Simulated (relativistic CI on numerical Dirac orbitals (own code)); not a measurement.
# Calculated levels, Mt LXI

Computed by Dirac-Coulomb-Breit CI, KLI orbitals optimised for each configuration, QED by a radiative potential, unscaled Slater integrals (own radial code, finite nucleus).

Configuration list (outside the closed core [Ar] 3d10): 4s²4p⁶4d¹⁰4f³, 4s²4p⁶4d⁹4f⁴, 4s²4p⁶4d¹⁰4f²5s, 4s²4p⁵4d¹⁰4f⁴, 4s²4p⁶4d¹⁰4f²5p, 4s²4p⁶4d¹⁰4f5s², 4s4p⁶4d¹⁰4f⁴, 4s²4p⁶4d⁹4f³5s, 4s²4p⁶4d¹⁰4f5s5p, 4s²4p⁶4d¹⁰4f²5d, 4s²4p⁶4d⁹4f²5s², 4s²4p⁶4d¹⁰4f²6s, 4s4p⁶4d¹⁰4f²5s². Levels of other configurations are missing.

The lowest level is 4s²4p⁶4d¹⁰4f³ ⁴I°9/2, with 55 % of that term; Hund's rules for 4s²4p⁶4d¹⁰4f³ give ⁴I° with J = 9/2, in agreement.

```csv
No.,Configuration,Term,J,E (eV),%,Next component (%),Landé g,jj configuration (%)
1,4s²4p⁶4d¹⁰4f³,⁴I°,9/2,0.000,55,35 ²H°,0.818,4f5/2^3 (99)
2,4s²4p⁶4d¹⁰4f³,²D°,3/2,10.279,45,30 ⁴F°,0.811,4f5/2^3 (99)
3,4s²4p⁶4d¹⁰4f³,²F°,5/2,17.001,39,38 ⁴G°,0.812,4f5/2^3 (98)
4,4s²4p⁶4d¹⁰4f³,⁴I°,11/2,35.977,85,14 ²H°,0.975,4f5/2^2 4f7/2 (99)
5,4s²4p⁶4d¹⁰4f³,²G°,9/2,41.053,35,32 ⁴I°,0.985,4f5/2^2 4f7/2 (99)
6,4s²4p⁶4d¹⁰4f³,²K°,13/2,44.800,60,27 ⁴I°,0.989,4f5/2^2 4f7/2 (97)
7,4s²4p⁶4d¹⁰4f³,⁴F°,5/2,45.179,63,23 ²D°,0.997,4f5/2^2 4f7/2 (99)
8,4s²4p⁶4d¹⁰4f³,²G°,7/2,45.556,54,23 ⁴G°,0.980,4f5/2^2 4f7/2 (99)
9,4s²4p⁶4d¹⁰4f³,⁴S°,3/2,45.603,34,33 ⁴F°,1.236,4f5/2^2 4f7/2 (99)
10,4s²4p⁶4d¹⁰4f³,²L°,15/2,49.336,52,39 ²K°,1.003,4f5/2^2 4f7/2 (98)
11,4s²4p⁶4d¹⁰4f³,⁴G°,7/2,50.521,57,20 ²F°,1.061,4f5/2^2 4f7/2 (98)
12,4s²4p⁶4d¹⁰4f³,⁴D°,5/2,53.237,38,30 ²D°,1.074,4f5/2^2 4f7/2 (99)
13,4s²4p⁶4d¹⁰4f³,⁴D°,1/2,53.292,66,34 ²P°,0.215,4f5/2^2 4f7/2 (100)
14,4s²4p⁶4d¹⁰4f³,⁴D°,3/2,53.397,42,37 ²D°,1.032,4f5/2^2 4f7/2 (98)
15,4s²4p⁶4d¹⁰4f³,²I°,11/2,53.502,45,42 ²H°,1.026,4f5/2^2 4f7/2 (99)
16,4s²4p⁶4d¹⁰4f³,²H°,9/2,57.698,40,31 ²G°,1.048,4f5/2^2 4f7/2 (94)
17,4s²4p⁶4d¹⁰4f³,²F°,7/2,73.573,40,36 ⁴D°,1.186,4f5/2^2 4f7/2 (89)
18,4s²4p⁶4d¹⁰4f³,⁴I°,13/2,75.786,73,25 ²K°,1.054,4f5/2 4f7/2^2 (98)
19,4s²4p⁶4d¹⁰4f³,²H°,9/2,81.225,41,35 ⁴F°,1.066,4f5/2 4f7/2^2 (99)
20,4s²4p⁶4d¹⁰4f³,⁴I°,15/2,82.474,47,38 ²L°,1.071,4f5/2 4f7/2^2 (95)
21,4s²4p⁶4d¹⁰4f³,²H°,11/2,82.688,64,19 ⁴G°,1.095,4f5/2 4f7/2^2 (98)
22,4s²4p⁶4d¹⁰4f³,⁴F°,7/2,83.128,51,40 ²G°,1.070,4f5/2 4f7/2^2 (99)
23,4s²4p⁶4d¹⁰4f³,⁴S°,3/2,84.642,42,29 ²D°,1.292,4f5/2 4f7/2^2 (99)
24,4s²4p⁶4d¹⁰4f³,²D°,5/2,87.688,66,23 ⁴F°,1.163,4f5/2 4f7/2^2 (99)
25,4s²4p⁶4d¹⁰4f³,⁴G°,9/2,87.839,52,29 ²H°,1.107,4f5/2 4f7/2^2 (97)
26,4s²4p⁶4d¹⁰4f³,²I°,11/2,90.341,39,32 ⁴G°,1.074,4f5/2 4f7/2^2 (99)
27,4s²4p⁶4d¹⁰4f³,²P°,1/2,90.359,66,34 ⁴D°,0.426,4f5/2 4f7/2^2 (100)
28,4s²4p⁶4d¹⁰4f³,²I°,13/2,90.846,84,16 ²K°,1.044,4f5/2 4f7/2^2 (99)
29,4s²4p⁶4d¹⁰4f³,²L°,17/2,91.924,100,,1.049,4f5/2 4f7/2^2 (100)
30,4s²4p⁶4d¹⁰4f³,²D°,3/2,93.372,45,41 ⁴D°,0.995,4f5/2 4f7/2^2 (99)
31,4s²4p⁶4d¹⁰4f³,²F°,5/2,95.115,47,29 ⁴D°,0.965,4f5/2 4f7/2^2 (99)
32,4s²4p⁶4d¹⁰4f³,⁴D°,7/2,97.381,41,31 ²F°,1.198,4f5/2 4f7/2^2 (90)
33,4s²4p⁶4d¹⁰4f³,²G°,9/2,101.045,71,24 ²H°,1.056,4f5/2 4f7/2^2 (96)
34,4s²4p⁶4d¹⁰4f³,²F°,7/2,104.822,45,45 ²G°,1.036,4f5/2 4f7/2^2 (95)
35,4s²4p⁶4d¹⁰4f³,²F°,5/2,116.876,64,27 ²D°,0.962,4f5/2 4f7/2^2 (87)
36,4s²4p⁶4d¹⁰4f³,²K°,15/2,118.109,46,44 ⁴I°,1.104,4f7/2^3 (97)
37,4s²4p⁶4d¹⁰4f³,²G°,9/2,122.951,49,27 ⁴F°,1.120,4f7/2^3 (98)
38,4s²4p⁶4d¹⁰4f³,²H°,11/2,126.539,50,35 ⁴G°,1.122,4f7/2^3 (98)
39,4s²4p⁶4d¹⁰4f³,²D°,3/2,127.245,43,39 ²P°,1.108,4f7/2^3 (99)
40,4s²4p⁶4d¹⁰4f³,²F°,5/2,138.739,48,37 ²D°,1.041,4f7/2^3 (87)
41,4s²4p⁶4d¹⁰4f³,²F°,7/2,143.965,61,20 ²G°,1.113,4f7/2^3 (95)
42,4s²4p⁶4d⁹4f⁴,⁴H,9/2,386.779,21,15 ²H,0.953,4d5/2^5 4f5/2^4 (97)
43,4s²4p⁶4d⁹4f⁴,⁴H,7/2,389.758,21,19 ⁴G,0.851,4d5/2^5 4f5/2^4 (93)
44,4s²4p⁶4d⁹4f⁴,⁴I,11/2,392.383,20,18 ²I,0.948,4d5/2^5 4f5/2^4 (96)
45,4s²4p⁶4d⁹4f⁴,⁴G,5/2,393.415,24,19 ⁶H,0.777,4d5/2^5 4f5/2^4 (94)
```

Energies count from the lowest computed level; ° marks odd parity. Filled j subshells are mostly left out of the jj labels.

The mean weight of the leading LS term, summed over parents, in these 45 levels is 50 %, and that of the leading jj configuration (from the same eigenvectors) 97 %, so jj coupling describes them better and the LS labels are nominal.

At this charge energies of transitions that change n are usually good to better than 1 %, and those within a shell (Δn = 0) to a few per cent.

LS names give the leading component of a level, which can be under half, so a name can repeat, a term be missing and a line seem to break the LS rules.

The calculation behind this took 3.3 s of wall time on one thread (processor not recorded).
